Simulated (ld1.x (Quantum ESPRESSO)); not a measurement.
# Cm, ultrasoft: configuration errors across variants

Cm (Z = 96), ultrasoft, made with ld1.x (Quantum ESPRESSO) 7.5 (PBE, scalar-relativistic). Core [Xe] 4f14 5d10, reference 5f7 6s2 6p6 6d1 7s0 7p0 (charge +2). Waves: 6s (bound): rcut 2.00, rcutus 2.25 bohr; 7s (bound, empty): rcut 2.00, rcutus 2.25 bohr; 6p (bound): rcut 2.75, rcutus 3.30 bohr; 7p (bound, empty): rcut 2.75, rcutus 3.30 bohr; 6d (bound): rcut 2.00, rcutus 2.75 bohr; 6d channel at 0.3 Ry: rcut 2.00, rcutus 2.75 bohr; 5f (bound): rcut 0.75, rcutus 0.95 bohr; 5f channel at 3.25 Ry: rcut 0.75, rcutus 0.95 bohr. Local part: all-electron potential smoothed inside 1.40 bohr (lloc = -2). Core correction: none. Augmentation charge: PSQ, inside the norm-conserving radii.

All-electron excitation energies from the reference (eV): (1) 5f7 6s2 6p6 6d1 7s2 7p0 -19.973; (2) 5f7 6s2 6p6 6d1 7s1 7p0 -12.832; (3) 5f7 6s2 6p6 6d0 7s0 7p0 18.737; (4) 5f8 6s2 6p6 6d0 7s2 7p0 -23.418; (5) 5f7 6s2 6p6 6d2 7s0 7p0 -10.677; (6) 5f7 6s2 6p5 6d1 7s2 7p0 10.617; (7) 5f7 6s1 6p6 6d1 7s2 7p0 41.372.

The overlap operator is not positive definite (basis up to 400 Ry) in “base”, “core correction a·sin(br)/r model core inside 1.18 bohr”, “waves 5f (bound): rcut 0.62, rcutus 0.66 bohr; 5f channel at 3.25 Ry: rcut 0.62, rcutus 0.66 bohr”, “waves 6p (bound): rcut 2.50, rcutus 2.64 bohr; 7p (bound): rcut 2.50, rcutus 2.64 bohr”, “wave 5f channel at 3.25 Ry: rcut 0.75, rcutus 0.95 bohr becomes 5f channel at -1.06 Ry: rcut 0.75, rcutus 0.95 bohr”. Such files are unfit for use, however small their errors in these radial tests.

2 further variants failed, have other tests or too few solved ones, and are left out.

A true bound ghost makes a file unfit for plane-wave use even where its test errors are small: the radial tests pick states by their node count and pass the ghost by. Where a test does run into it, the solver fails or the error is huge.

Errors AE − PS in meV (a dash: test not solved or not reliable):

| change | (1) | (2) | (3) | (4) | (5) | (6) | (7) | bound ghosts |
| --- | --- | --- | --- | --- | --- | --- | --- | --- |
| base | -9.7 | +0.1 | -20 | -71 | -3.6 | -144 | -32 | not determined (overlap not positive) |
| local potential all-electron potential smoothed inside 1.50 bohr (lloc = -1) | -9.1 | +0.1 | -19 | -72 | -3.0 | -144 | -31 | s |
| local potential all-electron potential smoothed inside 2.62 bohr (lloc = -2) | -7.6 | +0.7 | -20 | -73 | -4.4 | -140 | -36 | none |
| core correction a·sin(br)/r model core inside 1.18 bohr | -21 | -4.6 | -23 | -80 | -4.6 | -170 | -75 | not determined (overlap not positive) |
| waves 5f (bound): rcut 0.62, rcutus 0.66 bohr; 5f channel at 3.25 Ry: rcut 0.62, rcutus 0.66 bohr | +15 | +19 | -16 | -76 | -5.9 | -122 | -25 | not determined (overlap not positive) |
| waves 6p (bound): rcut 2.50, rcutus 2.64 bohr; 7p (bound): rcut 2.50, rcutus 2.64 bohr | -11 | -1.4 | -3.3 | -333 | +5.5 | -124 | -103 | not determined (overlap not positive) |
| type PAW; local potential all-electron potential smoothed inside 2.05 bohr (lloc = -1); core correction a·sin(br)/r model core, default radius (ld1.x builds one for every PAW set, though the input has nlcc=.false.); augmentation BESSEL, radius 0.65 bohr | – | – | – | – | – | – | – | none |
| wave 5f channel at 3.25 Ry: rcut 0.75, rcutus 0.95 bohr becomes 5f channel at -1.06 Ry: rcut 0.75, rcutus 0.95 bohr | -9.7 | +0.1 | -20 | -69 | -3.6 | -144 | -32 | not determined (overlap not positive) |

(1) Give the same row for: waves 6s (bound): rcut 2.00, rcutus 3.48 bohr; 7s (bound): rcut 2.00, rcutus 3.48 bohr.

Results:

(1) –, –, –, –, –, –, –; bound ghosts: s. Not counted: 5f7 6s2 6p6 6d1 7s2 7p0 (solver errors, printed error -2652 eV); 5f7 6s2 6p6 6d1 7s1 7p0 (solver errors, printed error -124 eV).

Timing: 9 timed runs behind this took 2.3 to 4.5 s of wall time each (median 3.4 s), on one thread (processor not recorded).
